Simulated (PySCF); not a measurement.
PySCF input:

```python
from pyscf import gto, scf, mp, cc as ccmod

mol = gto.M(
    atom='''
    B     0.06851465   -0.41578008   -0.07649242
    Cl   -0.21456751    1.30209956    0.23955152
    O     1.36495875   -0.81329309   -0.18437089
    O    -1.03192754   -1.20770161   -0.18743813
    H     1.50716200   -1.74913713   -0.35620216
    H    -0.86633733   -2.13969732   -0.35923947
    ''',
    basis='cc-pvdz',
    charge=0,
    spin=0,
    verbose=4,
)

mf = scf.RHF(mol)
mf.conv_tol = 1e-10
mf.max_cycle = 100
mf.kernel()
mp2 = mp.MP2(mf, frozen=8).run()
cc = ccmod.CCSD(mf, frozen=8)
cc.max_cycle = 100
cc.kernel()
et = cc.ccsd_t()
print(f'E(CCSD(T)) = {cc.e_tot + et:.9f}')
```

Q: What final total energy does it print?

A: -635.87270 Eh (CCSD(T)/cc-pVDZ).
